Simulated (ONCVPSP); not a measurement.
# Pseudopotential generation for Th: ONCV, PBE, scalar-relativistic.

thorium (Th), optimised norm-conserving Vanderbilt (ONCV), made with ONCVPSP 4.0.1 (PBE, scalar-relativistic). Core [Xe] 4f14 5d10 6s2, reference 6p6 6d2.5 7s1.5. Waves: 7s: rc 2.95 bohr, ncon 4, nbas 9, qcut 2.6 1/bohr, 2 projectors, debl 0.7 Ha; 6p: rc 2.85 bohr, ncon 3, nbas 7, qcut 4.5 1/bohr, 2 projectors, debl 3.6 Ha; 6d: rc 2.90 bohr, ncon 3, nbas 7, qcut 3.3 1/bohr, 1 projector; f scattering state at 0.42 Ha: rc 3.20 bohr, ncon 4, nbas 8, qcut 3.2 1/bohr, 2 projectors, debl 3.7 Ha. Local part: polynomial inside 2.50 bohr (lpopt 5, dvloc0 -1 Ha). Core correction: Teter function, fcfact 5.5, rcfact 1.7.

(1) Does this generation succeed?

Results:

(1) No. ONCVPSP 4.0.1 stopped with "optimize: ERROR ps0norm > uunorm, code will stop": the continuity conditions at rc already need more norm inside rc than the all-electron wave has, so norm conservation cannot be met. It happened in the s channel.

Time and hardware: the ONCVPSP run behind this lasted 0.89 s of wall time on one thread (processor not recorded). Command: `oncvpsp.x < Th.dat > Th.out`.
